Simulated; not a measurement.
`O=C[CH2][ZnH]` + H₂S → `S[CH2][ZnH]` + `C=O`  (substitution at a C–C bond)

Computed with an electronic-structure code on PBE0-D4/def2-TZVP structures; ΔE is electronic, products minus reactants. CCSD(T)/CBS is the MP2 limit (def2-TZVPP, def2-QZVPP) plus CCSD(T) − MP2 in def2-TZVPP, frozen cores. This one scheme is used for every species. Functionals use def2-TZVPP. B3LYP here is the variant with VWN-RPA as its local correlation; programs differ in this. Scalar relativity is left out up to krypton. One conformer a species, not always the lowest.

```csv
level,ΔE (eV)
r2SCAN-D4,0.81
PBE0-D4,0.77
B3LYP-D4,0.76
B2PLYP,0.75
r2SCAN,0.81
PBE0,0.78
HF/def2-TZVPP,0.77
HF/CBS(def2),0.76
```

Task: What does CCSD(T)/CBS give? (Estimate.)

Result: The calculation gave: +0.70 eV. The listed levels differ from it by 0.11, 0.07, 0.06, 0.05, 0.11, 0.08, 0.07, 0.06 eV.

Largest T1 diagnostic among the species: 0.016.

Wall-clock times of runs on species here: PBE0-D4/def2-TZVP relaxation (4 runs), 0.6 to 29 s each. They ran on 2 to 4 threads of AMD EPYC 9R45 or Arm Neoverse V1 (where recorded). Some shared hosts; development build.
